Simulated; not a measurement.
Values are calculated unless marked as measured or tabulated.
Fractional charge and spin in the 7s shell of livermorium: the spin-up occupation runs from 0 to 1 and the spin-down occupation from 0 to 1; the fullest corner is Lv, [Rn] 5f14 6d10 7p(up 2, down 2) 7s(up 1, down 1). Code: a radial shooting solver on a logarithmic mesh with Libxc functionals. Model: scalar-relativistic Kohn-Sham, LDA (Slater exchange, Perdew-Wang correlation), spin-polarised, spherical densities, finite nucleus; Fermi nuclear charge, rms radius of each element as measured or else 0.836 A^(1/3) + 0.57 fm. Energy (eV) minus the two flat planes that join the four corners (they meet along the diagonal where the two added fractions sum to one electron); zero is where a piecewise linear energy would lie.

down \ up       0    0.25     0.5    0.75       1
0           0.000  -0.935  -1.239  -0.924   0.000
0.25       -0.935  -1.202  -0.850   0.110  -0.851
0.5        -1.239  -0.850   0.146  -0.779  -1.123
0.75       -0.924   0.110  -0.779  -1.088  -0.834
1           0.000  -0.851  -1.123  -0.834   0.000

Corners above the fullest one (they belong to Lv+ and the next ion): (up 1, down 0) 26.101 eV, (up 0, down 1) 26.101 eV, (up 0, down 0) 62.261 eV. With half an added electron in each spin the energy lies 0.146 eV from the planes, and with half an added electron in spin up alone -1.239 eV. The planes are only a guide here: the flat-plane condition holds for ground states with one frontier orbital, while this shell lies below other occupied shells, so the corners above the fullest one are inner-hole states and not the ground states of those ions.

Cost: 15 timed runs behind this took 0.38 to 0.41 s of wall time each (median 0.4 s), on one thread (processor not recorded).
